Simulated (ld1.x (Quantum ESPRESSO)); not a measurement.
**Building the ultrasoft potential for scandium (PBE, scalar-relativistic).**

ld1.x (Quantum ESPRESSO) 7.5 was run on this input:

```
&input
   title='Sc', zed=21., rel=1, dft='PBE', iswitch=3,
   config='[Ar] 3d1 4s0 4p0 4f-2',
   nld=4, rlderiv=3.25, eminld=-3.0, emaxld=5.0, deld=0.02
 /
 &inputp
   pseudotype=3, tm=.true., lloc=-2, rcloc=2.55,
   nlcc=.true., new_core_ps=.true.,
   which_augfun='PSQ', rmatch_augfun_nc=.true.,
   file_pseudopw='Sc.UPF', file_wfcaegen='ae.wfc', file_wfcncgen='nc.wfc', file_beta='beta', file_chi='chi', file_wfcusgen='us.wfc'
 /
7
4S  1  0   0.00   0.00  1.60  2.20  0.0
4S  1  0   0.00   0.85  1.60  2.20  0.0
4P  2  1   0.00   0.00  2.15  2.40  0.0
4P  2  1   0.00   1.75  2.15  2.40  0.0
3D  3  2   1.00   0.00  2.65  3.00  0.0
3D  3  2   0.00  -0.90  2.65  3.00  0.0
4F  4  3  -2.00   0.05  2.65  2.85  0.0
 &test
   configts(1)='3d1 4s0 4p0'
 /
```

Command:

```bash
ld1.x < Sc.in > Sc.out
```

The program printed (shortened: banner, matrices, multipoles, cross overlaps and the repeated all-electron block are left out):

```
Program LD1 v.7.5

     !!!!!!!!!!!!!!!!!!! WARNING !!!!!!!!!!!!!!!!!!!!!!!
     Message from routine ld1_readin:
     US requires at least two energies per channel 4F
     !!!!!!!!!!!!!!!!!!!!!!!!!!!!!!!!!!!!!!!!!!!!!!!!!!!
     --------------------------- All-electron run ----------------------------

     Sc
     scalar relativistic calculation

     atomic number is 21.00
     dft =PBE   lsd =0 sic =0 latt =0  beta=0.20 tr2=1.0E-14
     Exchange-correlation= PBE
                           (   1   4   3   4   0   0   0)
     mesh =1173 r(mesh) = 100.03074 a.u. xmin = -7.00 dx = 0.01250
     1 Ry =  13.60569312 eV, c = 137.03599908

     n l     nl                  e(Ry)          e(Ha)          e(eV)
     1 0     1S 1( 2.00)      -324.3499      -162.1750     -4413.0055
     2 0     2S 1( 2.00)       -35.9993       -17.9996      -489.7949
     2 1     2P 1( 6.00)       -29.6750       -14.8375      -403.7489
     3 0     3S 1( 2.00)        -5.1744        -2.5872       -70.4019
     3 1     3P 1( 6.00)        -3.5979        -1.7989       -48.9515
     3 2     3D 1( 1.00)        -1.3165        -0.6583       -17.9120
     4 0     4S 1( 0.00)        -1.1679        -0.5839       -15.8898
     4 1     4P 1( 0.00)        -0.8636        -0.4318       -11.7501

     final scf error:  7.6E-15 reached in  21 iterations

     Etot =   -1526.669560 Ry,    -763.334780 Ha,  -20771.397535 eV

     Ekin =    1538.318665 Ry,     769.159333 Ha,   20929.891683 eV
     Encl =   -3605.262111 Ry,   -1802.631056 Ha,  -49052.089915 eV
     Eh   =     617.388729 Ry,     308.694364 Ha,    8400.001581 eV
     Exc  =     -77.114843 Ry,     -38.557421 Ha,   -1049.200884 eV

     normalization and overlap integrals

     s(1S/1S) =  1.000000  <r> =   0.0730  <r2> =    0.0072  r(max) =   0.0476
     s(2S/2S) =  1.000000  <r> =   0.3435  <r2> =    0.1396  r(max) =   0.2845
     s(2P/2P) =  1.000000  <r> =   0.3076  <r2> =    0.1169  r(max) =   0.2329
     s(3S/3S) =  1.000000  <r> =   1.0734  <r2> =    1.3282  r(max) =   0.9213
     s(3P/3P) =  1.000000  <r> =   1.1628  <r2> =    1.5897  r(max) =   0.9685
     s(3D/3D) =  1.000000  <r> =   1.5730  <r2> =    3.1451  r(max) =   1.0838
     s(4S/4S) =  1.000000  <r> =   3.0725  <r2> =   10.6484  r(max) =   2.7332
     s(4P/4P) =  1.000000  <r> =   3.6053  <r2> =   14.7114  r(max) =   3.2155

     ------------------------ End of All-electron run ------------------------

     --------------------- Generating US pseudopotential ---------------------

      Generating local potential from pseudized AE potential:
      Matching radius rcloc =   2.5500
      Enforcing V''(0)=0 (lloc=-2)

      Local pseudo, rcloc= 2.536 Estimated cut-off energy=     4.65 Ry

      Computing core charge for nlcc:

       r > 2.35 : true rho core
      Core charge pseudized with two Bessel functions
      Integrated core pseudo-charge :   3.94
      Wfc-us  4S rcutus= 2.183  Estimated cut-off energy=    24.86 Ry
      Wfc-us  4S rcutus= 2.183  Estimated cut-off energy=    10.80 Ry
      Wfc-us  4P rcutus= 2.412  Estimated cut-off energy=    11.80 Ry
      Wfc-us  4P rcutus= 2.412  Estimated cut-off energy=    15.90 Ry
      Wfc-us  3D rcutus= 3.021  Estimated cut-off energy=    13.11 Ry
      Wfc-us  3D rcutus= 3.021  Estimated cut-off energy=    22.92 Ry
      Wfc-us  4F rcutus= 2.873  Estimated cut-off energy=    17.70 Ry

     Q pseudized with Bessel functions
     Expected ecutrho=     133.3344 due to l1=  0   l2=  2

     ------------------- End of pseudopotential generation -------------------

     Computing logarithmic derivative in   3.23571

       Warning: n=1, l=0 expected 0 nodes, found 1
       Setting wfc to zero for this iteration
       (This warning will only be printed once per wavefunction)

       Zero norm: self consistency problem; state:  2 (l=  0, j=0.0)

       Warning: n=2, l=1 expected 0 nodes, found 1
       Setting wfc to zero for this iteration
       (This warning will only be printed once per wavefunction)

       Zero norm: self consistency problem; state:  3 (l=  1, j=0.0)
     Computing logarithmic derivative in   3.23571
     Computing the partial wave expansion
     R is outside the sphere for l=    0 j= 0.00
     R is outside the sphere for l=    0 j= 0.00
     R is outside the sphere for l=    1 j= 0.00
     R is outside the sphere for l=    1 j= 0.00
     R is outside the sphere for l=    2 j= 0.00
     R is outside the sphere for l=    2 j= 0.00
     R is outside the sphere for l=    3 j= 0.00

     ---------------------- Testing the pseudopotential ----------------------

     Sc
     scalar relativistic calculation

     atomic number is 21.00   valence charge is  3.00
     dft =PBE   lsd =0 sic =0 latt =0  beta=0.20 tr2=1.0E-14
     mesh =1173 r(mesh) = 100.03074 xmin = -7.00 dx = 0.01250

     n l     nl             e AE (Ry)        e PS (Ry)    De AE-PS (Ry)
     3 2     3D   1( 1.00)       -1.31651       -1.31651        0.00000
     1 0     4S   1( 0.00)       -1.16788       -1.16788        0.00000
     2 1     4P   1( 0.00)       -0.86361       -0.86361        0.00000

     eps = 7.8E-18  iter =  3

     Etot =   -1526.669560 Ry,    -763.334780 Ha,  -20771.397535 eV
     Etotps =    -5.319841 Ry,      -2.659921 Ha,     -72.380131 eV

     Ekin =       0.823879 Ry,       0.411939 Ha,      11.209445 eV
     Encl =      -3.044596 Ry,      -1.522298 Ha,     -41.423845 eV
     Ehrt =       0.579047 Ry,       0.289523 Ha,       7.878332 eV
     Ecxc =      -4.470076 Ry,      -2.235038 Ha,     -60.818488 eV
     (Ecc =      -3.455591 Ry,      -1.727796 Ha,     -47.015715 eV)
     Epseu=       0.791906 Ry,       0.395953 Ha,      10.774425 eV

     ---------------------- End of pseudopotential test ----------------------
```

Note: ghost states, extra bound levels that the all-electron valence spectrum of the same l lacks: s at -284.3 eV, p at -1.67 eV. A true bound ghost makes a file unfit for plane-wave use.

Generation and configuration tests took about 2 s on one core of a shared server CPU.
